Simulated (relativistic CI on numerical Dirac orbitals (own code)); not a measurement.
# Electric-dipole lines of Lv⁴⁵⁺

Method of calculation: Dirac-Coulomb-Breit CI, orbitals from a KLI potential per configuration, model QED (radiative potential, 1s self-energy scaled to tabulated hydrogen-like ionisation energies up to Z = 110 and extrapolated), unscaled Slater integrals (own radial code, finite nucleus).

Configurations in the expansion (outside the closed core [Kr] 4d10 4f14): 5s²5p⁶5d³, 5s²5p⁶5d²5f, 5s²5p⁵5d⁴, 5s²5p⁶5d²5g, 5s²5p⁶5d²6s, 5s5p⁶5d⁴, 5s²5p⁶5d5f6s, 5s²5p⁶5d²6p, 5s5p⁶5d³5f, 5s²5p⁶5d5f5g, 5s²5p⁶5d5f², 5s²5p⁶5f³, 5s²5p⁶5f²5g, 5s²5p⁶5f²6s, 5s²5p⁶5f²6p, 5s²5p⁶5d5g², 5s²5p⁶5f5g², 5s²5p⁶5g³, 5s²5p⁶5g²6s, 5s²5p⁶5g²6p, 5s²5p⁶5d6s², 5s²5p⁶5f6s², 5s²5p⁶5g6s², 5s²5p⁶6s²6p, 5p⁶5d⁵, 5p⁵5d⁶, 5s²5p⁶5d5g6s, 5s²5p⁶5f5g6s, 5s²5p⁶5g6s6p. Double excitations out of closed p, d and f shells are left out; levels of such configurations are missing from the list, as are those of other unlisted configurations, and high levels can miss mixing partners. These lack a partner that the ground configuration has and come out too high: 5s5p⁶5d³5f.

```csv
λ vac (nm),Lower,Upper,A (s⁻¹),gf,Branching (%)
4.0428,5s²5p⁶5d³ ²D3/2 [1],5s²5p⁵5d⁴ ²F°5/2 [93],1.36e+12,2.00e+00,49.2
4.0926,5s²5p⁶5d³ ²D3/2 [1],5s²5p⁶5d²5f ²F°5/2 [89],7.08e+12,1.07e+01,93.5
4.1032,5s²5p⁶5d³ ²H9/2 [5],5s²5p⁶5d²5f ²I°11/2 [161],4.66e+12,1.41e+01,89.4
4.1195,5s²5p⁶5d³ ⁴F5/2 [2],5s²5p⁶5d²5f ⁴G°7/2 [147],2.54e+12,5.18e+00,49.4
4.1216,5s²5p⁶5d³ ⁴P3/2 [3],5s²5p⁶5d²5f ⁴D°3/2 [151],4.41e+12,4.49e+00,59.7
4.1288,5s²5p⁶5d³ ²D3/2 [1],5s²5p⁶5d²5f ⁴D°3/2 [86],2.01e+12,2.05e+00,67.5
4.1353,5s²5p⁶5d³ ²H9/2 [5],5s²5p⁶5d²5f ²H°9/2 [155],1.67e+12,4.27e+00,23.1
4.1355,5s²5p⁶5d³ ²G7/2 [6],5s²5p⁶5d²5f ²H°9/2 [155],5.10e+12,1.31e+01,70.8
4.1362,5s²5p⁶5d³ ⁴F5/2 [2],5s²5p⁶5d²5f ⁴G°5/2 [144],3.24e+12,4.99e+00,53.4
4.1526,5s²5p⁶5d³ ²H9/2 [5],5s²5p⁶5d²5f ²H°11/2 [152],3.57e+12,1.11e+01,83.4
4.1609,5s²5p⁶5d³ ⁴P3/2 [3],5s²5p⁶5d²5f ⁴G°5/2 [144],2.11e+12,3.29e+00,34.8
4.1760,5s²5p⁶5d³ ²G7/2 [6],5s²5p⁶5d²5f ⁴G°7/2 [147],2.19e+12,4.59e+00,42.6
4.1837,5s²5p⁶5d³ ²D3/2 [1],5s²5p⁵5d⁴ ⁴D°3/2 [79],4.17e+12,4.38e+00,86.8
4.1981,5s²5p⁶5d³ ⁴F7/2 [8],5s²5p⁶5d²5f ²F°7/2 [198],2.87e+12,6.06e+00,46.9
4.2174,5s²5p⁶5d³ ⁴F7/2 [8],5s²5p⁶5d²5f ²G°9/2 [195],2.02e+12,5.40e+00,48.9
4.2235,5s²5p⁶5d³ ²D5/2 [7],5s²5p⁶5d²5f ²D°5/2 [160],4.42e+12,7.10e+00,66.2
4.2243,5s²5p⁶5d³ ⁴F9/2 [9],5s²5p⁶5d²5f ⁴G°11/2 [199],4.06e+12,1.30e+01,65.4
4.2363,5s²5p⁶5d³ ²D5/2 [7],5s²5p⁶5d²5f ⁴D°7/2 [159],3.88e+12,8.36e+00,68.6
4.2483,5s²5p⁶5d³ ⁴F9/2 [9],5s²5p⁶5d²5f ²G°9/2 [195],1.95e+12,5.28e+00,47.2
4.2763,5s²5p⁶5d³ ²H11/2 [13],5s²5p⁶5d²5f ⁴G°11/2 [199],2.09e+12,6.89e+00,33.7
4.2981,5s²5p⁶5d³ ⁴F5/2 [2],5s²5p⁶5d²5f ⁴D°3/2 [124],2.13e+12,2.36e+00,55.1
4.3292,5s²5p⁶5d³ ²H9/2 [5],5s²5p⁶5d²5f ²G°9/2 [130],3.07e+12,8.62e+00,79.3
4.7634,5s²5p⁶5d³ ²H11/2 [13],5s²5p⁵5d⁴ ²G°9/2 [176],2.40e+12,8.15e+00,59.4
4.7689,5s²5p⁶5d³ ⁴F9/2 [9],5s²5p⁶5d²5f ²H°11/2 [172],9.91e+11,4.06e+00,27.9
4.7794,5s²5p⁶5d³ ⁴F9/2 [9],5s²5p⁵5d⁴ ²G°7/2 [171],1.74e+12,4.75e+00,49.2
4.8353,5s²5p⁶5d³ ²H11/2 [13],5s²5p⁶5d²5f ²H°11/2 [172],2.55e+12,1.07e+01,71.8
4.8683,5s²5p⁶5d³ ²H9/2 [5],5s²5p⁵5d⁴ ²G°7/2 [91],1.89e+12,5.38e+00,64.5
4.9285,5s²5p⁶5d³ ²H11/2 [13],5s²5p⁶5d²5f ²K°13/2 [165],1.25e+12,6.35e+00,100.0
4.9558,5s²5p⁶5d³ ²H9/2 [5],5s²5p⁶5d²5f ⁴H°9/2 [87],9.67e+11,3.56e+00,72.1
5.0215,5s²5p⁶5d³ ²H9/2 [5],5s²5p⁶5d²5f ⁴I°11/2 [81],8.26e+11,3.75e+00,99.2
```

Terms are leading LS components. Brackets give the number of a level in order of energy, since labels repeat. The list gives strong lines, with weight on those to low levels, without lines whose two gauges differ by over a factor of 2.5, among the lowest 200 of 2471 levels, so that lines to higher ones, which can be the strongest, are missing. Levels whose partners in the same complex of configurations lie outside the list can be far off, and so can their lines. Rates are taken at the computed energies, electric ones in the length gauge.

At this charge energies of transitions that change n are usually good to better than 1 %, and those within a shell (Δn = 0) to a few per cent.

LS names give the leading component of a level, which can be under half, so a name can repeat, a term be missing and a line seem to break the LS rules.

The run behind this took 4.2 s of wall time on one thread of AMD EPYC 7R43 (Zen 3). The host was shared, so the time is rough.
